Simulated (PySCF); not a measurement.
**How methods differ on the excitation energy of At**

At [Xe] 4f14 5d10 6s2 6p5 (2P) → At [Xe] 4f14 5d10 6s1 6p6 (2S), as a difference of total energies. Calculation: PySCF 2.14, in aug-cc-pwCVTZ-DK3; scalar relativity by spin-free X2C-1e. Correlated levels: valence: [Xe] 4f14 5d10 frozen. The calculations carry no spin-orbit coupling.

```tsv
method	excitation energy (cm⁻¹)
UHF	118620
MP2 (valence)	105520
SCS-MP2 (valence)	103860
CCSD (valence)	88734
CCSD(T) (valence)	38288
```

A first-order spin-orbit estimate (lowest level to lowest level, LS coupling) adds 0.844 eV.

The upper state lies above the first ionisation limit, where it may autoionise and the basis confines it.

The coupled-cluster amplitudes are large for the upper state (T1 above 0.03 or a double amplitude above 0.15), so a single reference is strained.
